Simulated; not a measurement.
`BOC(F)Br`, 8 atoms. The species carries charge 0 and has multiplicity 1. Correlated methods include outer-core shells of Br, which these sets cover unevenly. Scalar relativity is left out up to krypton. All runs use 4 threads of an Arm Neoverse V2 on a shared host. Correlated methods freeze the cores.

(1) Give the basis size and wall time and peak host memory of each of these runs. RKS ωB97M-V/def2-TZVPP energy and forces; direct RPA on PBE orbitals/def2-TZVPP energy; RKS HSE06 (plane-wave form)-D4/def2-TZVPP energy; RKS r2SCAN0-D4/def2-TZVPP energy; RHF-CCSD(T)/def2-SVP energy; RKS PBE0-D4/def2-TZVP relaxation (10 steps); RKS PBE0-D4/def2-QZVPP energy; RKS ωB97M-V/def2-QZVPP energy; RHF-CCSD(T)/def2-TZVPP energy; RKS B3LYP-D4/def2-TZVPP energy and forces; RKS ωB97M-V/def2-SVP energy; RKS PBE0-D4/def2-SVP energy. (An estimate is asked.)

Answers

(1) The calculation gave: Other jobs shared the machine, so times are rough.

| level | job | functions | wall time | peak host memory (GiB) |
| --- | --- | --- | --- | --- |
| RKS PBE0-D4/def2-SVP | energy | 103 | 0.9 s | 0.21 |
| RKS HSE06 (plane-wave form)-D4/def2-TZVPP | energy | 214 | 2.2 s | 0.54 |
| RKS B3LYP-D4/def2-TZVPP | energy and forces | 214 | 3.2 s | 0.56 |
| RKS ωB97M-V/def2-SVP | energy | 103 | 3.5 s | 0.31 |
| direct RPA on PBE orbitals/def2-TZVPP | energy | 214 | 3.5 s | 0.47 |
| RKS r2SCAN0-D4/def2-TZVPP | energy | 214 | 3.6 s | 0.54 |
| RHF-CCSD(T)/def2-SVP | energy | 103 | 5 s | 0.48 |
| RKS PBE0-D4/def2-QZVPP | energy | 407 | 5.5 s | 1.4 |
| RKS ωB97M-V/def2-TZVPP | energy and forces | 214 | 8 s | 0.73 |
| RKS ωB97M-V/def2-QZVPP | energy | 407 | 13 s | 1.6 |
| RKS PBE0-D4/def2-TZVP | relaxation (10 steps) | 190 | 29 s | 0.5 |
| RHF-CCSD(T)/def2-TZVPP | energy | 214 | 120 s | 3.4 |

B3LYP here is the variant with VWN-RPA as its local correlation; programs differ in this.
